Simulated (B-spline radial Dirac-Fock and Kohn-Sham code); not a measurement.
**Internal conversion coefficients of Pa at 73.9 keV**

Z = 91 (protactinium), transition energy 73.9 keV. Model: a Dirac-Hartree-Slater potential of the neutral atom with a Latter tail (no hole, which puts coefficients of high multipoles low close above an edge), finite nucleus with surface currents. Program: a B-spline atomic structure program. The K shell is not open to conversion at this energy. Subshells that would emit electrons below 1 keV are left out.

Input file task.json (cfg lists n, l and occupation; rrms is the nuclear radius in fm):

```json
{"items": [{
  "Z": 91,
  "q": 0,
  "cfg": [[1, 0, 2], [2, 0, 2], [2, 1, 6], [3, 0, 2], [3, 1, 6], [3, 2, 10], [4, 0, 2], [4, 1, 6], [4, 2, 10], [4, 3, 14], [5, 0, 2], [5, 1, 6], [5, 2, 10], [5, 3, 2], [6, 0, 2], [6, 1, 6], [6, 2, 1], [7, 0, 2]],
  "A": 231,
  "rrms": 5.6995,
  "do": "conversion",
  "gamma": [73.9],
  "edges": {"L1": 21105.0, "L2": 20314.0, "L3": 16733.0, "M1": 5367.0, "M2": 5001.0, "M3": 4174.0, "M4": 3611.0, "M5": 3442.0, "N1": 1387.0, "N2": 1224.0, "N3": 1007.0, "N4": 743.0, "N5": 708.0, "N6": 371.0, "N7": 360.0, "O1": 310.0, "O2": 232.0, "O3": 187.0, "O4": 94.0, "O5": 94.0}
}]}
```

Command: `python xray2_run.py task.json out`

```tsv
subshell	electron energy (keV)	E5	M1	M3	M4	M5
L1	52.80	4840	6.89	1320	12000	105000
L2	53.59	168000	0.828	149	1630	16900
L3	57.17	109000	0.0432	3390	86100	1.53e+06
M1	68.53	2480	1.65	450	5370	63200
M2	68.90	76800	0.220	54.8	734	9410
M3	69.73	41000	0.0115	1090	33100	725000
M4	70.29	64900	0.000959	17.1	657	18200
M5	70.46	54200	0.000525	17.3	3410	185000
total		616000	10.3	7090	159000	3.05e+06
```

Problem. For a pure M4 transition, what fraction of decays emits a photon?

Solution. 1/(1 + α) = 6.27e-06 with the total α = 159000; the total includes the outer subshells that are not listed.

Values without a named source are computed, but for edge energies of neutral atoms, which are taken from tables.
